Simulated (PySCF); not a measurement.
Input of a response calculation (the driver script's job line, then coordinates in Å):

```
{"job": {"kind": "uv", "xc": "CAM-B3LYP", "basis": "def2-SVPD", "ip": true}, "charge": 0, "multiplicity": 1}
C     -3.876528     0.090920     0.235563
O     -2.582376    -0.477747     0.159836
C     -1.562682     0.379014     0.281502
O     -1.685216     1.562365     0.456854
C     -0.276561    -0.333763     0.165984
O      0.804174     0.449221     0.287803
C      1.956839    -0.237674     0.163416
Si     3.546375     0.754677     0.329204
C      1.768941    -1.576850    -0.054941
P      0.048256    -2.001280    -0.110648
H     -4.048583     0.543678     1.223574
H     -4.582731    -0.730033     0.067345
H     -4.007766     0.869885    -0.529986
H      4.674073    -0.193277     0.102857
H      3.637953     1.344851     1.695778
H      3.575511     1.845434    -0.686911
H      2.595503    -2.277434    -0.179420
```

Its output, with some lines taken out ([cut]):

```
coarse grid: 16280 points
cycle   1  E = -1050.2264855322  dE =  1.888e+00  |g| = 9.761e-01  |ddm| = 7.164e+00
cycle   2  E = -1050.0038753027  dE =  2.226e-01  |g| = 1.514e+00  |ddm| = 3.318e+00
cycle   3  E = -1050.4143228767  dE = -4.104e-01  |g| = 1.896e-01  |ddm| = 2.248e+00
cycle   4  E = -1050.4197674777  dE = -5.445e-03  |g| = 9.558e-02  |ddm| = 3.145e-01
cycle   5  E = -1050.4214525697  dE = -1.685e-03  |g| = 1.176e-02  |ddm| = 1.194e-01
cycle   6  E = -1050.4214859609  dE = -3.339e-05  |g| = 4.681e-03  |ddm| = 3.946e-02
cycle   7  E = -1050.4214912860  dE = -5.325e-06  |g| = 1.748e-03  |ddm| = 1.023e-02
final grid: 151120 points
cycle   8  E = -1050.5899264524  dE = -3.228e-05  |g| = 3.983e-03  |ddm| = 9.071e-02
cycle   9  E = -1050.5899248363  dE =  1.616e-06  |g| = 4.951e-03  |ddm| = 1.423e-02
cycle  10  E = -1050.5899299982  dE = -5.162e-06  |g| = 5.078e-04  |ddm| = 7.404e-03
cycle  11  E = -1050.5899300466  dE = -4.845e-08  |g| = 2.402e-04  |ddm| = 1.010e-03
cycle  12  E = -1050.5899300584  dE = -1.173e-08  |g| = 1.022e-04  |ddm| = 4.667e-04
cycle  13  E = -1050.5899300607  dE = -2.369e-09  |g| = 2.376e-05  |ddm| = 1.376e-04
cycle  14  E = -1050.5899300609  dE = -1.992e-10  |g| = 8.943e-06  |ddm| = 6.812e-05
converged SCF energy = -1050.5899300609

Static polarisability (au): isotropic 123.695, principal 81.988 126.504 162.592

Singlet excitations
state   eV       nm        f      main configurations
[cut]
  2   4.8989    253.1   0.00049   H-2->L 0.90
  3   5.3111    233.4   0.01322   H-3->L 0.94
  4   5.4826    226.1   0.02258   H-1->L 0.81, H->L+1 0.17
  5   6.3294    195.9   0.25897   H->L+1 0.70, H-1->L 0.15, H-4->L 0.09
  6   6.6112    187.5   0.16432   H-4->L 0.87
[cut]
  8   6.7482    183.7   0.00853   H->L+2 0.72, H-5->L 0.11
  9   6.7976    182.4   0.00059   H->L+5 0.35, H->L+3 0.31, H-5->L 0.11
 10   7.0456    176.0   0.00202   H-3->L+1 0.77, H-2->L+1 0.10

Triplet excitations (Tamm-Dancoff, eV): 2.8194 4.3736 4.4236 4.6077
[cut]
[cut]
```

The calculation used TDDFT CAM-B3LYP/def2-SVPD, vertical, gas phase, core orbitals frozen in the response in PySCF. The structure is a single PBE0-D3(BJ)/def2-SVP conformer in the gas phase; no vibrational or solvent corrections.

Problem. Restore the lines that were cut, in order.

Solution. 
```
  1   4.6758    265.2   0.27035   H->L 0.96
  7   6.6703    185.9   0.00142   H-5->L 0.61, H->L+2 0.09, H->L+5 0.08
Vertical ionisation energy (delta-SCF) = 9.0334 eV
Vertical electron affinity (delta-SCF) = 0.5383 eV
```

Problem. Give the energy of state 3 in hartree, cm⁻¹ and kJ/mol.

Solution. 0.19518 hartree, 42837 cm⁻¹, 512.4 kJ/mol.

Problem. What is the gap between the lowest singlet and the lowest triplet?

Solution. 4.6758 − 2.8194 = 1.8564 eV (full response against Tamm–Dancoff).

Problem. How many basis functions and electrons does this run hold?

Solution. 273 basis functions for 90 electrons in 45 doubly occupied orbitals.

Problem. Which species is it?

Solution. `COC(=O)c1oc([SiH3])cp1` (C5H7O3PSi).

The SCF starts on a coarse grid; the energy jumps when the final grid takes over, and dE counts afresh there. H and L stand for HOMO and LUMO.

Conformer computed: `[CH3:1][O:2][C:3](=[O:4])[c:5]1[o:6][c:7]([SiH3:8])[cH:9][p:10]1`: C1–O2–C3–O4 1°, O2–C3–C5–O6 -179°.

Time and hardware: the TDDFT CAM-B3LYP/def2-SVPD run behind this (17 atoms in its input) took 5.1 min of wall time on one thread of AMD EPYC 7R43, with a peak memory of 1.3 GiB. The host was shared, so the time is rough.
